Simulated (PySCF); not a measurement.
dichloromethane (CH2Cl2), singlet, geometry from GFN2-xTB.

Here is a job for PySCF.
```python
from pyscf import gto, scf, mp

mol = gto.M(
    atom='''
C    -0.01277935    0.00575548    0.78091376
Cl    0.02591339    1.46008427   -0.22991785
Cl   -0.01872900   -1.46331993   -0.20910236
H    -0.92568470    0.02391950    1.37405321
H     0.88022607   -0.00344613    1.40380793
''',
    basis='6-31g*',
    verbose=4,
)

mf = scf.RHF(mol)
mf.kernel()

pt = mp.MP2(mf, frozen=11)
pt.kernel()
print('E(MP2) = %.10f' % pt.e_tot)
```

Question: Predict the SCF-reference Mulliken (on the basis functions themselves) charges in atom order from MP2/6-31G* in PySCF.

Answer: C1 -0.46, Cl2 -0.03, Cl3 -0.03, H4 0.26, H5 0.26

Question: Estimate the total energy that MP2/6-31G* returns for this input.

Answer: -958.3675 Eh

Question: What is the computed SCF-reference HOMO energy (MP2/6-31G*)?

Answer: -12.16 eV

Question: Estimate the SCF-reference HOMO-LUMO gap that MP2/6-31G* returns for this input.

Answer: 16.33 eV

Question: Give the MP2 correlation energy at the level MP2/6-31G*.

Answer: -0.3864 Eh
